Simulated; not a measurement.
Correlation energies from several functionals, in hartree. Species: F2+ [He] 2s2 2p3; Fr4+ [Hg] 6p3; Nd14+ [Kr] 4d10; Se+ [Ar] 3d10 4s2 4p3. All-electron calculation, non-relativistic Kohn-Sham, exchange-only B88, spin-polarised, spherical densities, point nucleus. Program: a radial shooting solver on a logarithmic mesh with Libxc functionals. Every spin shell is full or empty, so the densities are truly spherical. Functionals are evaluated on that one density, not self-consistently.

PW92: F2+ -0.48629; Fr4+ -8.8826; Nd14+ -4.9881; Se+ -2.9839
VWN5: F2+ -0.48911; Fr4+ -8.9186; Nd14+ -5.0092; Se+ -2.9983
PZ: F2+ -0.47816; Fr4+ -8.8896; Nd14+ -4.9915; Se+ -2.9781
Wigner: F2+ -0.27779; Fr4+ -4.4529; Nd14+ -2.5239; Se+ -1.6812
Chachiyo: F2+ -0.47031; Fr4+ -8.7889; Nd14+ -4.9359; Se+ -2.9386
P86: F2+ -0.21384; Fr4+ -5.8706; Nd14+ -3.1142; Se+ -1.8024
AM05: F2+ -0.43456; Fr4+ -8.3866; Nd14+ -4.6666; Se+ -2.7566
OP (B88): F2+ -0.22029; Fr4+ -4.4841; Nd14+ -2.4845; Se+ -1.5208
TPSS: F2+ -0.19923; Fr4+ -5.2185; Nd14+ -2.7181; Se+ -1.5873
r2SCAN: F2+ -0.19710; Fr4+ -5.2698; Nd14+ -2.6860; Se+ -1.6048
B95: F2+ -0.22165; Fr4+ -6.5348; Nd14+ -3.4595; Se+ -1.9020
Tao-Mo: F2+ -0.16733; Fr4+ -5.1108; Nd14+ -2.6329; Se+ -1.5126

Run times: 4 timed runs behind this took 0.1 to 0.33 s of wall time each, on one thread (processor not recorded).
